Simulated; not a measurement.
Ionisation ladder of neptunium, from Np44+ to Np65+. Each ion is in the ground configuration listed by NIST, and IE = E(next ion) - E(this ion). All-electron calculation, Dirac Kohn-Sham, PBE, spin-unpolarised, spherical densities, finite nucleus; open shells fill j = l - 1/2 first; Fermi nuclear charge, rms radius 5.7436 fm. Program: a radial shooting solver on a logarithmic mesh with Libxc functionals.

\begin{tabular}{lrrrrrrrrr}
species & configuration & E (hartree) & IE, Delta-SCF (eV) & -e(HOMO) (eV) & HOMO & <r> HOMO (bohr) & IE, NIST (eV) & kind & error (eV) \\ \hline
Np44+ & [Kr] 4d10 4f3 & -27653.6611 & 2153.0 & 2114.8 & 4f5/2 & 0.296 & 2140 & theory & +13.0 \\
Np45+ & [Kr] 4d10 4f2 & -27574.5382 & 2230.3 & 2191.5 & 4f5/2 & 0.293 & 2230 & theory & +0.3 \\
Np46+ & [Kr] 4d10 4f1 & -27492.5764 & 2308.5 & 2269.3 & 4f5/2 & 0.290 & 2310 & theory & -1.5 \\
Np47+ & [Kr] 4d10 & -27407.7390 & 2677.1 & 2641.0 & 4d5/2 & 0.316 & 2675 & theory & +2.1 \\
Np48+ & [Kr] 4d9 & -27309.3583 & 2749.6 & 2713.2 & 4d5/2 & 0.315 & 2745 & theory & +4.6 \\
Np49+ & [Kr] 4d8 & -27208.3126 & 2822.7 & 2786.0 & 4d5/2 & 0.313 & 2817 & theory & +5.7 \\
Np50+ & [Kr] 4d7 & -27104.5810 & 2896.3 & 2859.4 & 4d5/2 & 0.311 & 2894 & theory & +2.3 \\
Np51+ & [Kr] 4d6 & -26998.1429 & 2970.5 & 2933.3 & 4d5/2 & 0.309 & 2969 & theory & +1.5 \\
Np52+ & [Kr] 4d5 & -26888.9779 & 3045.3 & 3007.8 & 4d5/2 & 0.308 & 3041 & theory & +4.3 \\
Np53+ & [Kr] 4d4 & -26777.0661 & 3185.1 & 3146.5 & 4d3/2 & 0.299 & 3181 & theory & +4.1 \\
Np54+ & [Kr] 4d3 & -26660.0146 & 3262.7 & 3223.8 & 4d3/2 & 0.297 & 3255 & theory & +7.7 \\
Np55+ & [Kr] 4d2 & -26540.1135 & 3340.7 & 3301.6 & 4d3/2 & 0.295 & 3338 & theory & +2.7 \\
Np56+ & [Kr] 4d1 & -26417.3433 & 3419.3 & 3380.0 & 4d3/2 & 0.294 & 3413 & theory & +6.3 \\
Np57+ & [Kr] & -26291.6853 & 3724.9 & 3687.2 & 4p3/2 & 0.306 & 3718 & theory & +6.9 \\
Np58+ & [Ar] 3d10 4s2 4p5 & -26154.7981 & 3800.4 & 3762.6 & 4p3/2 & 0.305 & 3792 & theory & +8.4 \\
Np59+ & [Ar] 3d10 4s2 4p4 & -26015.1364 & 3876.1 & 3838.2 & 4p3/2 & 0.304 & 3872 & theory & +4.1 \\
Np60+ & [Ar] 3d10 4s2 4p3 & -25872.6939 & 3951.9 & 3913.9 & 4p3/2 & 0.302 & 3947 & theory & +4.9 \\
Np61+ & [Ar] 3d10 4s2 4p2 & -25727.4661 & 4370.9 & 4329.4 & 4p1/2 & 0.277 & 4353 & theory & +17.9 \\
Np62+ & [Ar] 3d10 4s2 4p1 & -25566.8386 & 4454.0 & 4412.4 & 4p1/2 & 0.275 & 4441 & theory & +13.0 \\
Np63+ & [Ar] 3d10 4s2 & -25403.1565 & 4682.0 & 4641.2 & 4s1/2 & 0.280 & 4658 & theory & +24.0 \\
Np64+ & [Ar] 3d10 4s1 & -25231.0964 & 4764.0 & 4722.9 & 4s1/2 & 0.279 & 4744 & theory & +20.0 \\
Np65+ & [Ar] 3d10 & -25056.0218 & 7610.7 & 7524.5 & 3d5/2 & 0.134 & 7610 & theory & +0.7 \\
\end{tabular}

Reference values: NIST Atomic Spectra Database (exp. = measured, semi-emp. = semi-empirical, theory = theoretical value adopted there). The ionisation energy per charge of the ion left behind rises most, in proportion, at Np65+ ([Ar] 3d10), from 73.293 to 115.31 eV. Spin polarisation and multiplet splitting are left out, so open shells lie too high by an amount that depends on their filling.

Beside tabulated values, note that spin-unpolarised runs miss the spin-polarisation part of the exchange energy of open shells.

Run times: 23 timed runs behind this needed 0.08 to 0.12 s of wall time each (median 0.1 s), on one thread (processor not recorded).
